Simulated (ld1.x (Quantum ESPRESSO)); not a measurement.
# oxygen (O): ultrasoft pseudisation with LDA (PZ), non-relativistic reference atom.

oxygen (O), ultrasoft, made with ld1.x (Quantum ESPRESSO) 7.5 (LDA (PZ), non-relativistic). Core none, reference 1s2 2s1.5 2p4.5. Waves: 1s (bound): rcut 0.35, rcutus 0.40 bohr; 2s (bound): rcut 0.35, rcutus 0.40 bohr; 2p (bound): rcut 1.80, rcutus 2.10 bohr; 2p channel at 1.4 Ry: rcut 1.80, rcutus 2.10 bohr. Local part: all-electron potential smoothed inside 1.35 bohr (lloc = -2). Core correction: none. Augmentation charge: PSQ, radius 0.35 bohr.

All-electron outer shells of the reference configuration (LDA (PZ), non-relativistic, ld1.x):

```
shell  level (eV)  outermost node (bohr)  outermost maximum (bohr)
   1s     -510.76                      –                      0.13
   2s      -23.94                   0.28                      0.88
   2p       -9.41                      –                      0.82
```

(1) Does this generation succeed?

Answers

(1) No. ld1.x (Quantum ESPRESSO) 7.5 stopped with "run_pseudo: Errors in PS-KS equation": the pseudo-atom solver did not find the valence states with the expected number of nodes, which is the usual sign of a ghost state. Before that it printed "Warning: n=1, l=0 expected 0 nodes, found 1".

Time and hardware: the calculation behind this lasted 1.6 s of wall time on one thread (processor not recorded).
